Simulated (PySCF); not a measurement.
**Quadrupole couplings in `[Cl][Zr+2]12345678([Cl])(<-[cH]9[cH]->1[cH]->2[cH-]->3[cH]->49)<-[cH]1[cH]->5[cH]->6[cH-]->7[cH]->81`, C10H10Cl2Zr**

Bonds: Zr1-C2, Zr1-C3, Zr1-C4, Zr1-C5, Zr1-C6, Zr1-C12, Zr1-C13, Zr1-C14, Zr1-C15, Zr1-C16, Zr1-Cl22, Zr1-Cl23, C2-C3, C2-C6, C3-C4, C4-C5, C5-C6, C12-C13, C12-C16, C13-C14, C14-C15, C15-C16. C2 carries H7; C3 carries H8; C4 carries H9; C5 carries H10; C6 carries H11; C12 carries H17; C13 carries H18; C14 carries H19; C15 carries H20; C16 carries H21.

Calculated values (PySCF 2.14.0): field gradients with picture change, PBE0/pcSseg-1 (x2c-TZVPall-2c with s functions decontracted on Zr), two-component X2C with spin–orbit coupling (screened-nuclear two-electron part), IEF-PCM dichloromethane, Gaussian nuclear model, structure from GFN2-xTB. The geometry comes from tight binding, so the shape of the complex may be an artefact.

Quadrupole moments (barn): 91Zr -0.176, 35Cl -0.08165. Density functionals give field gradients at transition metals only roughly, most of all for d10 centres.

**Question.** Give Vzz, the asymmetry η and eQq/h.

**Answer.** 
```csv
nucleus,atoms,Vzz (au),η,eQq/h (MHz)
91Zr,Zr1,0.397,0.27,-16.42
35Cl,Cl22/Cl23,0.795,0.86,-15.26
```

**Question.** Where would the pure NQR of 35Cl at Cl22/Cl23 lie?

**Answer.** I = 3/2: ν = ½|eQq/h|(1 + η²/3)^½ = 9 MHz, an estimate for the free molecule; solids mostly lie some per cent lower.

**Question.** What do the heavy atoms' gradients become without picture change?

**Answer.** 
| atoms | with picture change | without |
| --- | --- | --- |
| Zr1 | 0.397 | 0.429 |

Vzz in au. Without picture change the untransformed operator acts on decoupled orbitals, whose amplitude near the nucleus is too large.

Time and hardware: the PySCF run behind this (23 atoms in its input) took 22 min of wall time on 2 threads of Arm Neoverse V2, with a peak memory of 3.5 GiB. The host was shared with other jobs.
